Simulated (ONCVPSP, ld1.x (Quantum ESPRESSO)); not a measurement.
## Hardness and transferability of assorted potentials

Generated with ld1.x 7.5 (TM, RRKJ, ultrasoft, PAW), atompaw 4.2 or ONCVPSP 4.0.1. The cutoff is in Ry: for ld1.x and atompaw files where the sum of valence levels is converged to 10 mRy in a Bessel basis, for ONCV files where the hardest occupied wave has 1 mHa per electron of residual kinetic energy. The error is the largest all-electron minus pseudo excitation energy over each file’s own four to seven test configurations (ionisations up to +4, promotions, holes and added fractions of an electron), all of which were solved. The labels leave out finer settings (local radius, basis sizes, second energies), which also bear on the numbers. Spin-polarised tests are not counted. The rows are a selection from randomly drawn settings: files with unsolved tests, undetermined cutoffs or missed reference levels are left out.

A true bound ghost makes a file unfit for plane-wave use even where its test errors are small: the radial tests pick states by their node count and pass the ghost by.

```csv
element,potential,cutoff (Ry),largest error (meV),bound ghosts
C,"ONCV, PBE, scalar-relativistic, rc 1.00/2.35 (sp), local smoothed, core correction no, reference 2s2 2p1, qcut 5.2/6.3, projectors 3/3",83,+601,s
K,"ONCV, revPBE, scalar-relativistic, rc 1.90/2.10/1.75 (spd), local smoothed, core correction yes, reference 3s2 3p6 4s1, qcut 5.1/7.4/4.7, projectors 2/2/1",26,-148,none
Ge,"ONCV, PBE, scalar-relativistic, rc 1.60/1.30/1.05 (spd), local smoothed, core correction yes, reference 3p6 3d10 4s2 4p0.5, qcut 3.9/11.1/14.9, projectors 1/2/2",183,-30,s
Rb,"TM, PBE, scalar-relativistic, rc 4.20/4.15/3.65 (spd), local d, core correction yes, reference 5s1 5p0",6,-2.1,s
Ta,"ONCV, PBE, scalar-relativistic, rc 2.05/2.10/2.30 (spd), local smoothed, core correction yes, reference 5s2 5p6 5d4 6s1, qcut 7.1/7.9/6.8, projectors 2/1/3",29,-146,none
Bi,"ONCV, LDA (Perdew-Wang 92), fully relativistic, rc 1.40/1.75/1.40 (spd), local smoothed, core correction yes, reference 5s2 5p6 5d10 6s2 6p2.5, qcut 9.2/7.9/9, projectors 2/2/2",64,-0.3,s
Th,"ONCV, revPBE, scalar-relativistic, rc 2.80/1.90/2.65/1.90 (spdf), local f, core correction yes, reference 6s2 6p6 6d2 7s1.5, qcut 4.2/3.8/4.1/6.7, projectors 2/2/2/0",66,-41,"s, p"
```

Question: Fill in the row for C: ONCV, PW91, scalar-relativistic, rc 1.00/1.65/1.80 (spd), local smoothed, core correction yes, reference 2s2 2p2, qcut 8.4/6.8/5.6, projectors 2/1/1.

Answer: cutoff 43 Ry, largest error +484 meV, bound ghosts: none.

Question: Fill in the row for Kr: ONCV, PW91, scalar-relativistic, rc 1.30/1.50/1.00 (spd), local smoothed, core correction no, reference 3d10 4s2 4p3, qcut 4/4.6/16.9, projectors 3/3/2.

Answer: cutoff 224 Ry, largest error +29 meV, bound ghosts: p.

Question: Fill in the row for C: ONCV, PBEsol, scalar-relativistic, rc 0.55/2.10/2.25 (spd), local smoothed, core correction no, reference 1s2 2s2 2p1, qcut 27/6.8/4.1, projectors 2/3/1.

Answer: cutoff 444 Ry, largest error +313 meV, bound ghosts: none.

Time and hardware: 10 timed runs behind this took 1.6 to 9.3 s of wall time each (median 3.1 s), on one thread (processor not recorded).
